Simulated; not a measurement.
Reaction (ligand exchange at a Ga–C bond): `C[CH2][GaH][NH2]` + `O[SiH2]O` → `[NH2][GaH][O][SiH2]O` + `CC`

Program: an electronic-structure code. Geometries: PBE0-D4/def2-TZVP. ΔE: electronic, gas phase. CCSD(T)/CBS is the MP2 limit (def2-TZVPP, def2-QZVPP) plus CCSD(T) − MP2 in def2-TZVPP, frozen cores. This one scheme is used for every species. Functionals use def2-TZVPP. For Ga outer-core shells are correlated without core-valence functions, which leaves a few kJ/mol of doubt a bond. Scalar relativity is left out up to krypton. One conformer a species, not always the lowest.

`C[CH2][GaH][NH2]`:

Z-matrix (Å, degrees):
```
C
C 1 1.524
H 1 1.093 2 111.6
H 1 1.093 2 111.6 3 -119.8
H 1 1.094 2 112.0 3 120.1
Ga 2 1.971 1 114.5 3 59.8
H 2 1.096 1 110.7 3 -178.2
H 2 1.096 1 110.6 3 -62.1
N 6 1.820 2 116.8 1 -0.5
H 6 1.566 2 127.4 1 179.5
H 9 1.006 6 124.1 2 0.0
H 9 1.006 6 124.2 2 -180.0
```

`O[SiH2]O`:

```xyz
7

O     0.820   -0.873   -0.818
Si   -0.285    0.203   -0.255
O    -0.205    0.434    1.369
H     1.746   -0.635   -0.758
H    -0.060    1.555   -0.817
H    -1.586   -0.379   -0.657
H    -0.430   -0.305    1.936
```

`[NH2][GaH][O][SiH2]O`:

Cartesian coordinates in Å:
```
N 0.966 -1.651 -0.591
Ga 1.255 -0.742 0.939
O 0.183 0.684 1.139
Si -1.115 1.228 0.340
O -1.132 0.751 -1.245
H 0.219 -1.388 -1.214
H 1.419 -2.509 -0.850
H 2.310 -1.028 2.030
H -1.118 2.713 0.403
H -2.358 0.657 0.912
H -0.630 1.286 -1.861
```

`CC`:

Cartesian coordinates in Å:
```
C 0.411 -0.130 0.625
C -0.411 0.130 -0.625
H -0.105 -0.808 1.308
H 1.375 -0.583 0.380
H 0.612 0.795 1.170
H 0.105 0.809 -1.308
H -1.375 0.583 -0.380
H -0.612 -0.795 -1.170
```

| species | ωB97X-V energy (Eh) |
| --- | --- |
| `C[CH2][GaH][NH2]` | -2060.48751 |
| `O[SiH2]O` | -442.42293 |
| `[NH2][GaH][O][SiH2]O` | -2423.11948 |
| `CC` | -79.83112 |

(1) Work out ΔE.

Largest T1 diagnostic among the species: 0.014.

Answers

(1) ΔE = (-2423.11948) + (-79.83112) − (-2060.48751) − (-442.42293) = -0.04016 Eh = -1.09 eV. CCSD(T)/CBS gives -1.03 eV.

In def2-TZVPP, CCSD(T) changes the Hartree–Fock value by +0.17 eV (the triples alone add +0.01 eV) and MP2 changes it by +0.17 eV. From PBE to PBE0 (25 % exact exchange), in def2-TZVPP and without D4, ΔE moves by −0.04 eV.

Wall times of runs on species here (7 to 12 atoms): PBE0-D4/def2-TZVPP single point (4 runs), 0.65 to 3.8 s each on 2 to 4 threads; wB97X-V/def2-TZVPP single point (4 runs), 2.4 to 9.5 s each on 2 to 4 threads; PBE0-D4/def2-TZVP relaxation (4 runs), 2.7 to 39 s each on 2 to 4 threads; PBE0-D4/def2-TZVP vibrational analysis (3 runs), 20 s to 2.8 min each on 2 to 4 threads; CCSD(T)/def2-TZVPP single point (4 runs), 6 s to 5.2 min each on 2 to 4 threads; CCSD(T)/def2-QZVPP single point, 4.8 min on 2 threads. They ran on Arm Neoverse V1 or Arm Neoverse V2 (where recorded). Some hosts were shared, and the program was a development build.
